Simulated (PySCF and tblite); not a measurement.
Results of a calculation; reference values are marked as such.
C₉H₁₃N, numbered as in [N:1]#[C:2][C@@:3]12[CH2:4][CH2:5][CH2:6][CH2:7][C@@H:8]1[CH2:9][CH2:10]2.

Level: B3LYP-D3(BJ)/pcSseg-1 (IEF-PCM, cyclohexane)//GFN2-xTB, thermal terms from GFN2-xTB, symmetry numbers and mirror pairs counted. Conformers within 3 kcal/mol (GFN2-xTB free energy) were kept, 7 at most. (PySCF 2.14, tblite 0.8.)

The 4-ring runs over atoms 3–8–9–10. The 6-ring runs over atoms 3–4–5–6–7–8.

```csv
conformer,shape,symmetry,E(GFN2) kcal/mol
1,"4-ring puckered (ring torsions 18, -18, 17, -17°); 6-ring chair (C10 axial)",C1,0.62
2,"4-ring puckered (ring torsions -18, 18, -18, 18°); 6-ring chair (C2, C9 axial)",C1,0.00
3,"4-ring flat; 6-ring between boat and twist-boat (ring torsions 62, -16, -44, 59, -12, -46°)",C1,1.40
4,"4-ring flat; 6-ring between boat and twist-boat (ring torsions -35, -19, 61, -44, -11, 52°)",C1,1.98
5,"4-ring puckered (ring torsions -11, 11, -11, 10°); 6-ring between boat and twist-boat (ring torsions 38, 23, -66, 44, 16, -59°)",C1,1.06
```

(1) Which of these conformers is the most populated at 298.15 K, and with what share?

(2) Give the DFT energies and free energies relative to the lowest, and all weights.

(3) How does its share change from 180 K to 400 K?

GFN2-xTB leaves a saturated small ring flat here that puckers in reality.

Results:

(1) Conformer 2, about 92 %.

(2) 
```json
{"conformer": "1", "shape": "4-ring puckered (ring torsions 18, -18, 17, -17°); 6-ring chair (C10 axial)", "E(DFT) kcal/mol": "1.87", "G(298.15 K) kcal/mol": "1.85", "weight %": "4.1"}
{"conformer": "2", "shape": "4-ring puckered (ring torsions -18, 18, -18, 18°); 6-ring chair (C2, C9 axial)", "E(DFT) kcal/mol": "0.00", "G(298.15 K) kcal/mol": "0.00", "weight %": "92.1"}
{"conformer": "3", "shape": "4-ring flat; 6-ring between boat and twist-boat (ring torsions 62, -16, -44, 59, -12, -46°)", "E(DFT) kcal/mol": "3.29", "G(298.15 K) kcal/mol": "2.99", "weight %": "0.6"}
{"conformer": "4", "shape": "4-ring flat; 6-ring between boat and twist-boat (ring torsions -35, -19, 61, -44, -11, 52°)", "E(DFT) kcal/mol": "3.37", "G(298.15 K) kcal/mol": "3.38", "weight %": "0.3"}
{"conformer": "5", "shape": "4-ring puckered (ring torsions -11, 11, -11, 10°); 6-ring between boat and twist-boat (ring torsions 38, 23, -66, 44, 16, -59°)", "E(DFT) kcal/mol": "2.20", "G(298.15 K) kcal/mol": "2.05", "weight %": "2.9"}
```

(3) From 99 % to 82 %; the mixing entropy goes from 0.11 to 1.34 cal/(mol K).

Cost: the calculation behind this (23 atoms in its input) took 4.7 min on one thread of Arm Neoverse V1. The host was shared, so the time is rough.
